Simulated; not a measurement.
One change: `BSC(O)OC` becomes `COC(O)C=O`.

PBE0-D4/def2-TZVP geometries, multiplicity 1. Each molecule was computed in one conformer, which needn't be the lowest.

```tsv
property	`BSC(O)OC`
LUMO energy (ωB97M-V/def2-TZVPP) / eV	0.74
size of the dipole moment (PBE/def2-TZVPP) / D	1.79
HOMO energy (ωB97M-V/def2-TZVPP) / eV	-10.07
LUMO energy (PBE/def2-TZVPP) / eV	-2.09
HOMO energy (PBE0/def2-TZVPP) / eV	-7.85
HOMO energy (PBE/def2-TZVPP) / eV	-6.49
```

Question: Give the same properties after the change, and the shifts. (An estimate is asked.)

Answer: Computed: 
```
                                      property  `COC(O)C=O`  shift
         LUMO energy (ωB97M-V/def2-TZVPP) / eV         0.99   0.25
size of the dipole moment (PBE/def2-TZVPP) / D         1.95   0.16
         HOMO energy (ωB97M-V/def2-TZVPP) / eV       -10.53  -0.46
             LUMO energy (PBE/def2-TZVPP) / eV        -2.61  -0.52
            HOMO energy (PBE0/def2-TZVPP) / eV        -8.13  -0.28
             HOMO energy (PBE/def2-TZVPP) / eV        -6.56  -0.07
```

With PBE0 the HOMO falls by 0.28 eV and the LUMO falls by 0.19 eV, so the gap widens by about 0.09 eV. PBE moves the HOMO by -0.07 eV and ωB97M-V by -0.46 eV. Dipoles are sizes alone; their direction can turn.

Positive LUMOs are unbound, so they and the gaps depend on the basis.

Wall times of runs on species here (12 to 13 atoms): PBE0-D4/def2-TZVPP single point (2 runs), 3 to 4 s each on 2 to 4 threads, plus one NVIDIA H100 GPU for one of the runs; PBE0-D4/def2-TZVP relaxation (2 runs), 30 to 41 s each on 2 to 4 threads, plus one NVIDIA H100 GPU for one of the runs. They ran on AMD EPYC 7R13 or Arm Neoverse V2. The hosts and some GPUs were shared, and the program was a development build.
